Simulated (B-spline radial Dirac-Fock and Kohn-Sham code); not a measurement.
The free radon atom: differential elastic cross section for electrons at 903 eV

These are calculated numbers from a radial atomic solver; the model is relativistic (Dirac) partial waves in the static field of the Dirac-Fock atom with Furness-McCarthy exchange, without polarisation or absorption potentials.

```tsv
θ (°)	dσ/dΩ (a₀²/sr)	Sherman function
5	92.0	0.000
10	24.4	-0.002
15	7.33	-0.006
20	3.15	-0.008
25	1.63	0.002
30	1.04	0.025
35	0.783	0.046
40	0.618	0.052
45	0.458	0.038
50	0.297	-0.001
55	0.166	-0.091
60	0.0963	-0.226
65	0.0986	-0.187
70	0.154	-0.045
75	0.221	0.041
80	0.258	0.093
85	0.240	0.138
90	0.171	0.197
95	0.0821	0.311
100	0.0164	0.655
105	0.00904	-0.763
110	0.0704	-0.329
115	0.180	-0.192
120	0.296	-0.134
125	0.369	-0.103
130	0.366	-0.087
135	0.286	-0.081
140	0.164	-0.091
145	0.0556	-0.164
150	0.0221	-0.279
155	0.104	-0.055
160	0.302	-0.021
165	0.579	-0.012
170	0.863	-0.007
175	1.08	-0.003
```

The total elastic cross section is 12.4 a₀², the first transport cross section 2.83 a₀² and the second, weighted with (3/2) sin²θ, 2.93 a₀². The mean deflection is ⟨1 − cos θ⟩ = 0.229, and 9.5 % of the collisions scatter beyond 90°.

On this grid of angles the cross section has minima near 60°, 105°, 150°, from interference among the few low partial waves with large phase shifts.

Phase shifts modulo π (rad) for κ = −1 to −5: -1.242, -0.298, 0.708, -1.471, -0.232.
